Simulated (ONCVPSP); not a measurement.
## Cutoff test, Tm (Z = 69), ONCV

```
Element                 : Tm
Generator               : ONCVPSP 4.0.1
Type                    : optimised norm-conserving Vanderbilt (ONCV)
Functional              : PBE
Relativity              : scalar-relativistic
Frozen core             : [Kr] 4d10 5s2
Valence charge          : 21
Reference configuration : 4f13 5p6 (charge +2)
Partial waves           : s scattering state at 0.27 Ha: rc 2.24 bohr, ncon 4, nbas 7, qcut 2.2 1/bohr, 2 projectors, debl 1.2 Ha; 5p: rc 2.35 bohr, ncon 5, nbas 8, qcut 5.7 1/bohr, 1 projector; d scattering state at 0.1 Ha: rc 2.00 bohr, ncon 4, nbas 7, qcut 5.6 1/bohr, 2 projectors, debl 1.2 Ha; 4f: rc 0.75 bohr, ncon 4, nbas 8, qcut 26.9 1/bohr, local
Local potential         : the f channel
Core correction         : polynomial model core, fcfact 0.7
```

In the s channel the program set the typed energies aside and used 0.050, 1.250 Ha. In the d channel the program set the typed energies aside and used 0.050, 1.250 Ha.

Q: For each optimised wave give the share of its norm inside rc, the residual kinetic energy above qcut (Ha) and the cutoffs (Ha) for errors of 10, 1, 0.1 and 0.01 mHa per electron.

A:

```csv
wave,norm inside rc,residual KE,10 mHa,1 mHa,0.1 mHa,0.01 mHa
s projector 1,0.109,7.9e-03,2.5,19.4,25.2,36.4
s projector 2,0.107,1.3e-01,12.5,30.1,35.5,46.6
5p,0.940,5.3e-06,6.4,8.3,9.7,14.7
d projector 1,0.165,2.0e-06,7.0,10.0,12.5,14.4
d projector 2,0.097,6.5e-06,8.2,11.1,13.3,15.6
4f,0.577,3.5e-06,220.7,257.1,287.1,314.6
```

The occupied waves need 257 Ha and 287 Ha for 1 and 0.1 mHa. Note: ghosts flagged at negative energy: s at -1218.4 eV, s at -193.9 eV, p at -945.3 eV, d at -327.1 eV (a further GHOST(-) flag falls on a real empty level of the atom); GHOST(+) flagged for s at 25.3 eV, s at 307.8 eV. A true bound ghost makes a file unfit for plane-wave use. 3 of 4 tests not solved or not reliable.

The ONCVPSP run behind this needed 3.8 s on one thread (processor not recorded).
